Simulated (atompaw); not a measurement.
Cutoff test, uranium (U), PAW (atompaw)

```json
{
 "Element": "uranium (U)",
 "Generator": "atompaw 4.2.0.5",
 "Type": "PAW",
 "Functional": "LDA (PW92)",
 "Relativity": "scalar-relativistic",
 "Frozen core": "[Xe] 4f14 5d10 6s2",
 "Valence charge": "12",
 "Reference configuration": "5f3 6p6 6d1 7s1.5 7p0 (charge +0.5)",
 "Partial waves": "7s (bound): rc 3.00 bohr; 7s channel at -0.2 Ry: rc 3.00 bohr; 6p (bound): rc 2.70 bohr; 7p (bound, empty): rc 3.00 bohr; 6d (bound): rc 3.00 bohr; 6d channel at 0.55 Ry: rc 3.00 bohr; 5f (bound): rc 3.00 bohr; 5f channel at 0.5 Ry: rc 1.85 bohr",
 "Local potential": "bessel scheme, radius 2.60 bohr",
 "Core correction": "smooth core density matched at 2.50 bohr",
 "Augmentation charge": "sinc compensation charge, radius 2.45 bohr; PAW radius 3.00 bohr; waves and projectors: custom polynom gramschmidtortho"
}
```

The pseudo-atom Hamiltonian at the reference potential is diagonalised in spherical Bessel functions j_l(qr) that vanish at 20 bohr, with q² up to the cutoff. All-electron valence levels (Ry): 7s -0.5074, 6p -1.9336, 7p -0.2402, 6d -0.3803, 5f -0.4712.

Question: How do the lowest levels (Ry) of each channel move with the cutoff, and are there ghosts?

Answer:

```csv
cutoff (Ry),s #1,s #2,p #1,p #2,p #3,d #1,d #2,f #1,Σ f·Δε (mRy)
8,-4.7851,-0.5071,-1.9258,-0.2399,-0.0333,-0.3790,-0.0400,-0.4183,207.6
10,-4.7907,-0.5072,-1.9325,-0.2400,-0.0334,-0.3800,-0.0401,-0.4572,49.4
12,-4.7920,-0.5073,-1.9327,-0.2401,-0.0334,-0.3800,-0.0401,-0.4686,13.4
15,-4.7922,-0.5073,-1.9332,-0.2401,-0.0334,-0.3801,-0.0402,-0.4704,4.8
18,-4.7923,-0.5074,-1.9335,-0.2401,-0.0334,-0.3803,-0.0402,-0.4706,2.6
21,-4.7926,-0.5074,-1.9336,-0.2402,-0.0334,-0.3803,-0.0402,-0.4709,1.1
25,-4.7928,-0.5074,-1.9336,-0.2402,-0.0334,-0.3803,-0.0402,-0.4711,0.4
30,-4.7928,-0.5074,-1.9336,-0.2402,-0.0334,-0.3803,-0.0402,-0.4711,0.2
35,-4.7929,-0.5074,-1.9336,-0.2402,-0.0334,-0.3803,-0.0402,-0.4712,0.0
400,-4.7931,-0.5074,-1.9336,-0.2402,-0.0334,-0.3803,-0.0402,-0.4712,0.0
```

Result: ghost state, extra bound levels that the all-electron valence spectrum of the same l lacks: s at -65.2 eV (a true bound ghost makes a file unfit for plane-wave use); 10 mRy is reached at 15 Ry and 1 mRy at 25 Ry.

Cost: the atompaw run behind this took 19 s (wall time) on one thread (processor not recorded).
